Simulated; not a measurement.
A geometry relaxed with B3LYP-D3(BJ)/def2-TZVP, charge 0, multiplicity 1:

```xyz
7

B     -1.7283    -0.1858     0.0539
B     -0.1627    -0.0172     0.0047
Si     1.6701     0.1797    -0.0522
H     -2.4590     0.7537    -0.0600
H     -2.2331    -1.2588     0.2067
H      2.5931    -0.9609     0.0859
H      2.3199     1.4892    -0.2390
```

### Question
Write the SMILES and the bond lengths and angles.

### Answer
`BB=[SiH2]`
Bonded distances (Å): B1–B2 1.575, B1–H4 1.196, B1–H5 1.196, B2–Si3 1.844, Si3–H6 1.474, Si3–H7 1.474. Bond angles (°): B2–B1–H4 121.4, B2–B1–H5 121.3, H4–B1–H5 117.3, B1–B2–Si3 180.0, B2–Si3–H6 122.5, B2–Si3–H7 122.5, H6–Si3–H7 115.0.
